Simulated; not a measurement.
Start from `CC(O)(F)S` and change one atom or group to get `OC(F)([SiH3])S`.

PBE0-D4/def2-TZVP geometries, multiplicity 1. Each molecule was computed in one conformer, which needn't be the lowest.

```csv
property,`CC(O)(F)S`
LUMO energy (PBE0/def2-TZVPP) / eV,0.00
HOMO–LUMO gap (PBE/def2-TZVPP) / eV,5.16
size of the dipole moment (PBE/def2-TZVPP) / D,0.48
size of the dipole moment (B3LYP/def2-TZVPP) / D,0.58
HOMO–LUMO gap (ωB97M-V/def2-TZVPP) / eV,11.58
LUMO energy (B3LYP/def2-TZVPP) / eV,-0.30
```

Problem. What does the change do to each property? (Estimate.)

Solution. Computed: 
```tsv
property	`OC(F)([SiH3])S`	shift
LUMO energy (PBE0/def2-TZVPP) / eV	-0.33	-0.33
HOMO–LUMO gap (PBE/def2-TZVPP) / eV	4.99	-0.17
size of the dipole moment (PBE/def2-TZVPP) / D	0.48	0.00
size of the dipole moment (B3LYP/def2-TZVPP) / D	0.56	-0.02
HOMO–LUMO gap (ωB97M-V/def2-TZVPP) / eV	11.26	-0.32
LUMO energy (B3LYP/def2-TZVPP) / eV	-0.59	-0.29
```

With PBE0 the HOMO falls by 0.07 eV and the LUMO falls by 0.33 eV, so the gap narrows by about 0.26 eV. PBE moves the HOMO by -0.13 eV and ωB97M-V by -0.01 eV. Dipoles are sizes alone; their direction can turn.

B3LYP here is the variant with VWN-RPA as its local correlation; programs differ in this.

Positive LUMOs are unbound, so they and the gaps depend on the basis.

Wall-clock times of runs on species here (10 atoms): PBE0-D4/def2-TZVPP single point (2 runs), 2.1 to 2.5 s each; wB97M-V/def2-TZVPP single point (2 runs), 8 to 9.5 s each; PBE0-D4/def2-TZVP relaxation (2 runs), 19 to 22 s each. They ran on 4 threads of Arm Neoverse V2. The hosts were shared with other jobs. The program was a development build.
